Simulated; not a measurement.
Problem. Predict a relaxed structure of mer-MnBr3(py)3 (C₁₅H₁₅Br₃MnN₃), charge 0, quintet, at r2SCAN-D4/def2-SVP.

Solution. 
```xyz
37

Br   -2.269   -0.750    1.176
Br    0.733    2.023   -1.577
Br   -2.662    2.200   -0.692
C     1.610   -1.080   -0.779
C     2.667   -1.960   -0.549
C     2.906   -2.401    0.754
C     2.069   -1.953    1.777
C     1.019   -1.093    1.460
C    -1.436   -1.984   -1.955
C    -1.824   -2.786   -3.029
C    -2.083   -2.177   -4.259
C    -1.941   -0.792   -4.365
C    -1.541   -0.068   -3.241
C     1.089    2.273    1.865
C     1.472    3.077    2.938
C     0.495    3.488    3.848
C    -0.824    3.075    3.649
C    -1.117    2.263    2.552
Mn   -0.845    0.700   -0.220
N     0.799   -0.661    0.207
N    -1.292   -0.655   -2.060
N    -0.177    1.869    1.679
H     1.405   -0.674   -1.773
H     3.293   -2.280   -1.385
H     3.734   -3.084    0.969
H     2.213   -2.268    2.813
H     0.311   -0.745    2.217
H    -1.253   -2.409   -0.962
H    -1.928   -3.866   -2.894
H    -2.396   -2.774   -5.121
H    -2.139   -0.270   -5.305
H    -1.413    1.019   -3.271
H     1.811    1.950    1.106
H     2.516    3.381    3.047
H     0.758    4.125    4.697
H    -1.623    3.375    4.331
H    -2.134    1.910    2.351
```
Point group C2 (tolerance 0.1 Å). The metal has 6 neighbours: Br 2.47 Å, Br 2.47 Å, Br 2.40 Å, N 2.18 Å, N 2.33 Å, N 2.33 Å. This is one stationary point.

Single mean-field runs in def2-SVP are fitted with def2-universal-jkfit. The charge 0 quintet is spin-contaminated (final ⟨S²⟩ up to 6.14, 6.00 for a pure state).

Cost: the r2SCAN-D4/def2-SVP relaxation behind this (37 atoms in its input) took 61 s on one NVIDIA H100 GPU, with 2 threads of AMD EPYC 7R13. Launch command: `dft run in.yaml --threads 2 --pin off --events-out ev --progress --plain --max-ram 22528MiB --backend cuda --devices 0, --max-vram 18GiB`. The host and GPU were shared, and the program was a development build.
